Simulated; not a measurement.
The numbers below are computed, except where a source is named.
Ionisation ladder of fluorine, from F I to F IX. Each ion is in the ground configuration listed by NIST, and IE = E(next ion) - E(this ion), with E = 0 for the bare nucleus. Level of theory: Dirac Kohn-Sham, BLYP, spin-unpolarised, spherical densities, finite nucleus; open shells fill j = l - 1/2 first; Fermi nuclear charge, rms radius 2.8976 fm (a radial shooting solver on a logarithmic mesh with Libxc functionals).

species  configuration  E (hartree)  IE, Delta-SCF (eV)  -e(HOMO) (eV)   HOMO  <r> HOMO (bohr)  IE, NIST (eV)       kind  error (eV)
F I       [He] 2s2 2p5    -99.83772              19.371         11.095  2p3/2             1.11         17.423       exp.      +1.948
F II      [He] 2s2 2p4    -99.12585              38.372         28.288  2p3/2            0.984         34.971       exp.      +3.401
F III     [He] 2s2 2p3    -97.71572              60.649         48.997  2p3/2            0.897         62.708  semi-emp.      -2.059
F IV      [He] 2s2 2p2    -95.48691              85.972         72.890  2p1/2            0.827          87.18  semi-emp.      -1.203
F V       [He] 2s2 2p1    -92.32750              113.84         99.494  2p1/2            0.771         114.25  semi-emp.        -0.4
F VI          [He] 2s2    -88.14404              157.63         144.16  2s1/2            0.805         157.16       exp.        +0.5
F VII         [He] 2s1    -82.35122              184.32         171.11  2s1/2            0.778         185.19       exp.        -0.9
F VIII            [He]    -75.57774              966.21         901.41  1s1/2            0.174         953.90     theory       +12.3
F IX               1s1    -40.07002              1090.4         1031.0  1s1/2            0.168         1103.1     theory       -12.8

Reference values: NIST Atomic Spectra Database (exp. = measured, semi-emp. = semi-empirical, theory = theoretical value adopted there). Errors are taken from the NIST values before rounding. The ionisation energy per charge of the ion left behind rises most, in proportion, at F VIII ([He]), from 26.331 to 120.78 eV. Against the entries that are not theoretical the mean signed error is +2.2 % and the largest +11.2 %. Spin polarisation and multiplet splitting are left out, so open shells lie too high by an amount that depends on their filling.

Beside tabulated values, note that spin-unpolarised runs miss the spin-polarisation part of the exchange energy of open shells.

Run times: 9 timed runs behind this needed 0.02 to 0.06 s of wall time each (median 0.05 s), on one thread (processor not recorded).
